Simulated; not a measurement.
Results of a calculation; reference values are marked as such.
All-electron atom: Ne in 1s1 2s2 2p6 3s1 (not the ground configuration).

Code: a radial shooting solver on a logarithmic mesh with Libxc functionals. Model: scalar-relativistic Kohn-Sham, r2SCAN, spin-polarised, spherical densities, finite nucleus; open shells are filled with parallel spins first; meta-GGA in the generalised Kohn-Sham scheme; Fermi nuclear charge, rms radius 3.0055 fm.

Energy parts (eV):
total: -2647.418
kinetic: 2644.801
electron-nucleus: -6516.739
Hartree: 1509.627
exchange-correlation: -285.107

Orbitals (lengths in bohr, moments of r in powers of bohr; <r^-3> diverges for s and p1/2; r(90%) holds 90 % of the orbital's charge):
| orbital | occ. | eigenvalue (eV) | <r^-3> | <r> | r(90%) | <1/r> |
|---|---|---|---|---|---|---|
| 1s up | 1 | -947.3763 | - | 0.1523 | 0.271 | 9.922 |
| 2s up | 1 | -55.4860 | - | 0.8115 | 1.30 | 1.808 |
| 2s down | 1 | -53.0988 | - | 0.8311 | 1.33 | 1.784 |
| 2p up | 3 | -31.2503 | 17.48 | 0.7915 | 1.36 | 1.716 |
| 2p down | 3 | -29.5407 | 15.54 | 0.8159 | 1.40 | 1.659 |
| 3s up | 1 | -3.0360 | - | 4.154 | 6.37 | 0.3087 |

The highest occupied level is 3s up at -3.036 eV. The electron density at the nucleus is 369.2 e/bohr^3 (large components only).

Empty levels of this run are not shown, since the potential may be unsettled where no density lies.

Timing: the calculation behind this took 1.1 s on one thread (processor not recorded).
